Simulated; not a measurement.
`F[SiH2][InH2]` + ethanol → `CC[O][InH2]` + `F[SiH3]` at 298.15 K and 1 bar (cleavage of the In–Si bond).

Isolated molecules relaxed with PBE0-D4/def2-TZVP; ΔE leaves out vibrations. CBS: MP2 limit from def2 TZ/QZ plus the TZ coupled-cluster correction, frozen cores. This one scheme is used for every species. def2 core potentials past Kr. For In outer-core shells are correlated without core-valence functions, which leaves a few kJ/mol of doubt a bond. Each species was taken in one conformer, which may not be the lowest.

```
        species  CCSD(T)/CBS energy (Eh)  H − E (kJ/mol)  S (J/(mol·K))
`F[SiH2][InH2]`               -581.11562           100.5          335.9
          `CCO`               -154.88256           224.2          269.4
  `CC[O][InH2]`               -345.28422           234.3          351.8
      `F[SiH3]`               -390.72345            82.7          238.5
```

H − E and S are ideal-gas, rigid-rotor, harmonic terms from PBE0-D4/def2-TZVP, for one conformer and one mirror image of each species. 1 Eh = 2625.50 kJ/mol, R = 8.31446 J/(mol·K).

**Question.** By hand: ΔE, ΔH, ΔS and ΔG.

**Answer.** ΔE = (-345.28422) + (-390.72345) − (-581.11562) − (-154.88256) = -0.00949 Eh = -24.9 kJ/mol. Δ(H − E) = 234.3 + 82.7 − 100.5 − 224.2 = -7.7, so ΔH = -32.6 kJ/mol. ΔS = 351.8 + 238.5 − 335.9 − 269.4 = -15.0 J/(mol·K). ΔG = -32.6 − 298.15 × (-15.0)/1000 = -28.1 kJ/mol.

**Question.** By hand: the equilibrium constant, and the temperature at which ΔG would vanish if ΔH and ΔS stayed fixed.

**Answer.** log₁₀ K = −ΔG/(RT ln 10) = 4.9. ΔG = 0 at ΔH/ΔS = 2173 K, though so small a ΔS makes that figure unsure.

ΔH outweighs TΔS. A doubt of 5 kJ/mol in ΔE shifts log₁₀ K by 0.9 here. Other conformers and mirror images would add mixing entropy, several J/(mol·K) or more a flexible species. Modes under 60 cm⁻¹, often nearly free rotors, make the harmonic entropy too high. These are equilibria of isolated gas molecules and say nothing of rates. Largest T1 diagnostic: 0.016 (customary marks: 0.02 for closed shells, 0.045 for open ones).

Wall-clock times of runs on species here (5 to 11 atoms): PBE0-D4/def2-TZVP relaxation (4 runs), 2.8 to 43 s each; PBE0-D4/def2-TZVP vibrational analysis (4 runs), 7.5 s to 5.3 min each. They ran on 2 threads of Arm Neoverse V2 (where recorded). Some hosts were shared, so the times are rough. The program was a development build.
